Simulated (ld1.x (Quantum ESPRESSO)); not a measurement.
**Es: ultrasoft pseudisation with PBEsol, fully relativistic reference atom.**

```
Element                 : einsteinium
Generator               : ld1.x (Quantum ESPRESSO) 7.5
Type                    : ultrasoft
Functional              : PBEsol
Relativity              : fully relativistic
Frozen core             : [Xe] 4f14 5d10
Valence charge          : 21
Reference configuration : 5f11 6s2 6p6 6d0 7s2 7p0
Partial waves           : 6s (bound): rcut 1.65, rcutus 2.00 bohr; 7s (bound): rcut 1.65, rcutus 2.00 bohr; 6p (bound): rcut 2.15, rcutus 2.80 bohr; 7p (bound, empty): rcut 2.15, rcutus 2.80 bohr; 6d (bound, empty): rcut 2.85, rcutus 3.30 bohr; 6d channel at 2.05 Ry: rcut 2.85, rcutus 3.30 bohr; 5f (bound): rcut 0.85, rcutus 1.15 bohr; 5f channel at 3.6 Ry: rcut 0.85, rcutus 1.15 bohr
Local potential         : all-electron potential smoothed inside 2.05 bohr (lloc = -1)
Core correction         : Bessel-smoothed model core inside 0.90 bohr
Augmentation charge     : PSQ, radius 0.85 bohr
```

Open shells are filled in proportion to 2j + 1 (rel_dist='average').

All-electron outer shells of the reference configuration (PBEsol, scalar-relativistic, ld1.x):

| shell | level (eV) | outermost node (bohr) | outermost maximum (bohr) |
| --- | --- | --- | --- |
| 5p | -272.03 | 0.36 | 0.62 |
| 5d | -131.42 | 0.38 | 0.69 |
| 6s | -58.25 | 0.67 | 1.17 |
| 6p | -24.59 | 0.77 | 1.43 |
| 5f | -4.56 | 0.38 | 0.84 |
| 7s | -4.04 | 1.53 | 3.25 |
| 7p | -0.82 | 2.02 | 4.98 |
| 6d | -0.64 | 0.93 | 2.41 |

Question: Is a potential produced?

Answer: No. ld1.x (Quantum ESPRESSO) 7.5 stopped with "chargeps: negative rho": the spherical valence density built from the smooth waves and the augmentation charge turned negative at some radius.

Timing: the run behind this lasted 0.41 s of wall time on one thread (processor not recorded).
